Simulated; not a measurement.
`ClC1C[SiH2]1` + `C/N=C/[SeH]` → `C[Si@H]1C[C@H]1Cl` + `N=C[SeH]`  (redistribution)

Computed with an electronic-structure code on PBE0-D4/def2-TZVP structures; ΔE is electronic, products minus reactants. CCSD(T)/CBS is the MP2 limit (def2-TZVPP, def2-QZVPP) plus CCSD(T) − MP2 in def2-TZVPP, frozen cores. DFT in def2-TZVPP. For Se outer-core shells are correlated without core-valence functions, which leaves a few kJ/mol of doubt a bond. Scalar relativity is left out up to krypton. One conformer a species, not always the lowest.

```csv
level,ΔE (kJ/mol)
r2SCAN-D4,-65.2
PBE0-D4,-63.4
ωB97X-V,-62.4
MP2/def2-TZVPP,-64.2
CCSD/def2-TZVPP,-62.3
MP2/def2-QZVPP,-65.4
SCS-MP2/def2-QZVPP,-61.5
CCSD/CBS(def2),-64.5
```

(1) What does CCSD(T)/CBS give? (Best estimate.)

Largest T1 diagnostic among the species: 0.012.

Answers

(1) The calculation gave: -64.4 kJ/mol. The listed levels differ from it by -0.8, 1.0, 2.0, 0.2, 2.1, -1.0, 2.9, -0.1 kJ/mol.

In def2-TZVPP, CCSD(T) changes the Hartree–Fock value by −5.1 kJ/mol (the triples alone add +0.1 kJ/mol) and MP2 changes it by −7.0 kJ/mol.

CCSD(T)/CBS has its own doubt, a few kJ/mol and more with outer-core shells, so smaller differences from it don't rank the levels.

Wall-clock times of runs on species here (6 to 12 atoms): PBE0-D4/def2-TZVPP single point (4 runs), 1.5 to 3.8 s each on 2 to 4 threads; PBE0-D4/def2-TZVP vibrational analysis (2 runs), 45 to 86 s each on 2 threads. They ran on various Arm Neoverse and Intel Xeon processors. The hosts were shared with other jobs. The program was a development build.
